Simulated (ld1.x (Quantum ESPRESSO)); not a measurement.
## Scattering properties, RRKJ potential for erbium (Er)

Er (Z = 68), norm-conserving RRKJ (Kleinman–Bylander form), made with ld1.x (Quantum ESPRESSO) 7.5 (PBE, scalar-relativistic). Core [Kr] 4d10, reference 4f12 5s2 5p6 5d0 6s0 6p0 (charge +2). Waves: 5s (bound): rc 2.04 bohr; 5p (bound): rc 2.44 bohr; 4f (bound): rc 0.72 bohr; 5d (bound, empty): rc 2.56 bohr. Local part: the d channel. Core correction: a·sin(br)/r model core inside 0.55 bohr.

The phase is arctan(r·u′/u) with u = r·R(r), unwrapped; energies in Ry, scanned from -7 to 5 Ry. A pole is an energy at which the radial function vanishes at the test radius. The pseudo phase is shifted by a multiple of π to meet the all-electron one at the reference energy, and phase errors are pseudo minus all-electron; the curves can meet again beyond the range given. Levels narrower than the energy grid can be missing from the lists of poles.

```json
{"channel": "s", "radius (bohr)": "2.79", "reference energy (Ry)": "-4.87", "poles, all-electron": "-4.83, 1.76", "poles, pseudo": "-4.83, 2.41", "unbroken range about the reference energy with phases within 0.05 rad": "below -1.7", "phase error 1 Ry above the reference energy (rad)": "+0.002"}
{"channel": "p", "radius (bohr)": "2.79", "reference energy (Ry)": "-3.00", "poles, all-electron": "-2.83, 3.27", "poles, pseudo": "-2.83, 2.35", "unbroken range about the reference energy with phases within 0.05 rad": "below -0.9", "phase error 1 Ry above the reference energy (rad)": "-0.006"}
{"channel": "d", "radius (bohr)": "2.79", "reference energy (Ry)": "-0.99", "poles, all-electron": "-0.17", "poles, pseudo": "-0.17", "unbroken range about the reference energy with phases within 0.05 rad": "below 2.2", "phase error 1 Ry above the reference energy (rad)": "-0.000"}
{"channel": "f", "radius (bohr)": "2.79", "reference energy (Ry)": "-1.28", "poles, all-electron": "-1.25, 2.92", "poles, pseudo": "-1.25, 3.29", "unbroken range about the reference energy with phases within 0.05 rad": "below 0.3", "phase error 1 Ry above the reference energy (rad)": "+0.010"}
```

Phases in the p channel:

| E (Ry) | all-electron | pseudo |
| --- | --- | --- |
| -7.00 | 1.414 | 1.414 |
| -6.74 | 1.409 | 1.409 |
| -6.48 | 1.405 | 1.405 |
| -6.22 | 1.400 | 1.399 |
| -5.96 | 1.394 | 1.394 |
| -5.70 | 1.388 | 1.387 |
| -5.44 | 1.380 | 1.380 |
| -5.18 | 1.372 | 1.371 |
| -4.92 | 1.362 | 1.361 |
| -4.66 | 1.350 | 1.349 |
| -4.40 | 1.335 | 1.334 |
| -4.14 | 1.314 | 1.313 |
| -3.88 | 1.283 | 1.281 |
| -3.62 | 1.226 | 1.224 |
| -3.36 | 1.067 | 1.063 |
| -3.10 | -0.556 | -0.560 |
| -2.84 | -1.562 | -1.563 |
| -2.58 | -1.691 | -1.693 |
| -2.32 | -1.750 | -1.753 |
| -2.06 | -1.792 | -1.797 |
| -1.80 | -1.830 | -1.839 |
| -1.54 | -1.872 | -1.885 |
| -1.28 | -1.921 | -1.942 |
| -1.02 | -1.984 | -2.021 |
| -0.76 | -2.074 | -2.142 |
| -0.50 | -2.212 | -2.348 |
| -0.24 | -2.444 | -2.740 |
| 0.02 | -2.854 | -3.378 |
| 0.28 | -3.435 | -3.934 |
| 0.54 | -3.913 | -4.237 |
| 0.80 | -4.191 | -4.401 |
| 1.06 | -4.350 | -4.500 |
| 1.32 | -4.450 | -4.567 |
| 1.58 | -4.518 | -4.616 |
| 1.84 | -4.568 | -4.654 |
| 2.10 | -4.606 | -4.686 |
| 2.36 | -4.636 | -4.713 |
| 2.62 | -4.662 | -4.738 |
| 2.88 | -4.684 | -4.762 |
| 3.14 | -4.703 | -4.786 |
| 3.40 | -4.721 | -4.810 |
| 3.66 | -4.738 | -4.837 |
| 3.92 | -4.754 | -4.869 |
| 4.18 | -4.770 | -4.907 |
| 4.44 | -4.786 | -4.957 |
| 4.70 | -4.804 | -5.028 |
| 4.96 | -4.822 | -5.141 |

Time and hardware: the run behind this took 2.5 s of wall time on one thread (processor not recorded).
